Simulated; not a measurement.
All-electron atom: the neptunium ion Np+ in [Rn] 5f4 6d1 7s1. Method: Dirac Kohn-Sham, LDA (Slater exchange, Perdew-Wang correlation), spin-unpolarised, spherical densities, finite nucleus; open shells fill j = l - 1/2 first; Fermi nuclear charge, rms radius 5.7436 fm; computed with a radial shooting solver on a logarithmic mesh with Libxc functionals.

Unscreened Slater integrals over Kohn-Sham orbitals (eV). Large and small components are both included. Empty in this configuration: 5f7/2.

\begin{tabular}{lr}
integral & value \\ \hline
F0(6d3/2,6d3/2) & 8.6525 \\
F2(6d3/2,6d3/2) & 4.5133 \\
F0(6d3/2,7s1/2) & 7.3388 \\
G2(6d3/2,7s1/2) & 2.7912 \\
F0(6d3/2,5f5/2) & 10.691 \\
F2(6d3/2,5f5/2) & 3.6060 \\
G1(6d3/2,5f5/2) & 2.4019 \\
G3(6d3/2,5f5/2) & 1.7093 \\
F0(6d3/2,6p3/2) & 10.180 \\
F2(6d3/2,6p3/2) & 4.7973 \\
G1(6d3/2,6p3/2) & 5.3792 \\
G3(6d3/2,6p3/2) & 3.3373 \\
F0(6d3/2,5f7/2) & 10.633 \\
F2(6d3/2,5f7/2) & 3.6792 \\
G3(6d3/2,5f7/2) & 1.8099 \\
G5(6d3/2,5f7/2) & 1.3305 \\
F0(7s1/2,7s1/2) & 6.6429 \\
F0(7s1/2,5f5/2) & 8.3118 \\
G3(7s1/2,5f5/2) & 0.59894 \\
F0(7s1/2,6p3/2) & 8.0505 \\
G1(7s1/2,6p3/2) & 0.98938 \\
F0(7s1/2,5f7/2) & 8.2834 \\
G3(7s1/2,5f7/2) & 0.64335 \\
F0(5f5/2,5f5/2) & 17.991 \\
F2(5f5/2,5f5/2) & 8.7623 \\
F4(5f5/2,5f5/2) & 5.6548 \\
F0(5f5/2,6p3/2) & 14.716 \\
F2(5f5/2,6p3/2) & 6.5723 \\
G2(5f5/2,6p3/2) & 4.5291 \\
G4(5f5/2,6p3/2) & 3.2987 \\
F0(5f5/2,5f7/2) & 17.712 \\
F2(5f5/2,5f7/2) & 8.6057 \\
F4(5f5/2,5f7/2) & 5.5472 \\
G2(5f5/2,5f7/2) & 8.5961 \\
G4(5f5/2,5f7/2) & 5.5423 \\
G6(5f5/2,5f7/2) & 4.0428 \\
F0(6p3/2,6p3/2) & 13.217 \\
F2(6p3/2,6p3/2) & 7.2041 \\
F0(6p3/2,5f7/2) & 14.572 \\
F2(6p3/2,5f7/2) & 6.5917 \\
G2(6p3/2,5f7/2) & 4.6633 \\
G4(6p3/2,5f7/2) & 3.3765 \\
F0(5f7/2,5f7/2) & 17.444 \\
F2(5f7/2,5f7/2) & 8.4616 \\
F4(5f7/2,5f7/2) & 5.4495 \\
F6(5f7/2,5f7/2) & 3.9731 \\
\end{tabular}

Run time: the run behind this needed 0.2 s of wall time on one thread (processor not recorded).
